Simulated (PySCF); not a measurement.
C4H10BO3, charge -1, singlet, geometry from GFN2-xTB (a state made from the parent by changing its charge); DF-HF/6-31G (PySCF).

PySCF was given this input:
```python
from pyscf import gto, scf

mol = gto.Mole()
mol.atom = '''
    C    -3.26261614   -0.56582763   -0.16694160
    C    -2.32174130    0.63244116    0.02188148
    O    -1.11347288    0.45950418   -0.63171982
    B    -0.00499610   -0.02704256    0.19772690
    O    -0.00985833   -0.22043756    1.44745393
    O     1.11241867   -0.24184755   -0.72964608
    C     2.31449291   -0.60703497   -0.14778705
    C     3.28194474    0.57816771   -0.02031026
    H    -4.21583913   -0.38898045    0.33242504
    H    -3.43824839   -0.73980813   -1.22727908
    H    -2.78977802   -1.44760489    0.25682350
    H    -2.14822407    0.77225908    1.10092651
    H    -2.80881659    1.54089258   -0.37898644
    H     2.78439080   -1.38973032   -0.77260667
    H     2.13290651   -1.02067232    0.85713264
    H     4.22878189    0.25624760    0.41449614
    H     2.82827336    1.33137375    0.61819856
    H     3.46635318    1.01700560   -0.99952435
'''
mol.basis = '6-31g'
mol.charge = -1
mol.verbose = 4
mol.build()

mf = scf.RHF(mol)
mf.diis_space = 20
mf = mf.density_fit(auxbasis='def2-universal-jkfit')
mf.kernel()
mf.analyze()
```

Question: What does PySCF print? Leave out banner, timings and long lists.

Answer: 
```
PySCF version 2.14.0

[INPUT] verbose = 4
[INPUT] num. atoms = 18
[INPUT] num. electrons = 64
[INPUT] charge = -1
[INPUT] spin (= nelec alpha-beta = 2S) = 0
[INPUT] symmetry False subgroup None
[INPUT] Mole.unit = angstrom
[INPUT] Symbol           X                Y                Z      unit          X                Y                Z       unit  Magmom
[...]
nuclear repulsion = 371.923823603082
number of shells = 60
number of NR pGTOs = 216
number of NR cGTOs = 92
basis = 6-31g
ecp = {}

******** <class 'pyscf.df.df_jk.DFRHF'> ********
method = DFRHF
initial guess = minao
damping factor = 0
level_shift factor = 0
DIIS = <class 'pyscf.scf.diis.CDIIS'>
diis_start_cycle = 1
diis_space = 20
diis_damp = 0
SCF conv_tol = 1e-09
SCF conv_tol_grad = None
SCF max_cycles = 50
direct_scf = False
Set gradient conv threshold to 3.16228e-05
Initial guess from minao.
******** <class 'pyscf.df.df.DF'> ********
auxbasis = def2-universal-jkfit
init E= -407.775218186826
[...]
cycle= 1 E= -406.314927438672  delta_E= 1.46  |g|= 0.942  |ddm|= 3.68
[...]
cycle= 2 E= -406.461099353687  delta_E= -0.146  |g|= 0.601  |ddm|= 1.31
[...]
cycle= 3 E= -406.528257068657  delta_E= -0.0672  |g|= 0.0639  |ddm|= 0.485
[...]
cycle= 4 E= -406.52981313578  delta_E= -0.00156  |g|= 0.0319  |ddm|= 0.114
[...]
cycle= 5 E= -406.530041766293  delta_E= -0.000229  |g|= 0.00661  |ddm|= 0.0295
[...]
cycle= 6 E= -406.530073549374  delta_E= -3.18e-05  |g|= 0.0023  |ddm|= 0.0175
[...]
cycle= 7 E= -406.530077402995  delta_E= -3.85e-06  |g|= 0.000771  |ddm|= 0.00571
[...]
cycle= 8 E= -406.530077802772  delta_E= -4e-07  |g|= 0.000191  |ddm|= 0.0018
[...]
cycle= 9 E= -406.530077831172  delta_E= -2.84e-08  |g|= 4.12e-05  |ddm|= 0.00058
[...]
cycle= 10 E= -406.530077832557  delta_E= -1.39e-09  |g|= 8.31e-06  |ddm|= 0.000128
[...]
cycle= 11 E= -406.530077832603  delta_E= -4.6e-11  |g|= 1.79e-06  |ddm|= 2.4e-05
[...]
Extra cycle  E= -406.530077832604  delta_E= -6.82e-13  |g|= 9.02e-07  |ddm|= 3.26e-06
converged SCF energy = -406.530077832604
**** SCF Summaries ****
Total Energy =                        -406.530077832604093
Nuclear Repulsion Energy =             371.923823603082042
One-electron Energy =                -1306.308749771981866
Two-electron Energy =                  527.854848336295731
Two-electron Coulomb Energy =          581.101633482368811
DFT Exchange-Correlation Energy =      -53.246785146073080
HOMO-LUMO gap [eV] =                    15.769772285882542
**** MO energy ****
[...]
 ** Mulliken pop on meta-lowdin orthogonal AOs  **
 ** Mulliken pop  **
 ** Mulliken atomic charges  **
charge of    0C =     -0.29788
charge of    1C =      0.06392
charge of    2O =     -0.53276
charge of    3B =      0.49954
charge of    4O =     -0.76231
charge of    5O =     -0.53317
charge of    6C =      0.06316
charge of    7C =     -0.29716
charge of    8H =      0.06702
charge of    9H =      0.08324
charge of   10H =      0.10007
charge of   11H =      0.09380
charge of   12H =      0.05440
charge of   13H =      0.05380
charge of   14H =      0.09540
charge of   15H =      0.06708
charge of   16H =      0.09848
charge of   17H =      0.08339

WARN: System has nonzero charge -1; the dipole moment is origin-dependent.
Location of origin: [0. 0. 0.]

Dipole moment(X, Y, Z, Debye):  0.01044,  0.13712, -0.95105
```
